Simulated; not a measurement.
The gradient vanishes at this geometry of H3Li3.

```xyz
6

Li     0.0000     0.0000     1.8007
H      1.2228     0.0000     0.5966
Li     0.0000     1.0758    -0.5509
H     -1.2228     0.0000     0.5966
Li     0.0000    -1.0758    -0.5509
H      0.0000     0.0000    -1.8922
```
Charge 0, spin multiplicity 1.

### Question
Is this stationary point a minimum or a saddle point for PBE/def2-TZVP, restricted? Give the evidence from the Hessian.

### Answer
First-order saddle, 170i cm⁻¹. Harmonic wavenumbers (cm⁻¹): 170i, 284, 415, 471, 507, 630, 660, 869, 997, 1107, 1162, 1200. The lowest imaginary mode moves mainly H2, H4. Stepping along it and relaxing lowers the energy by 15.4 kcal/mol: H2 and H4 move from above and below the lithium triangle to bridge one edge each, and the end is planar, 9 bonds (3 H with 2 neighbours, 3 Li with 4 neighbours), and the point group is then D3h (minimum).
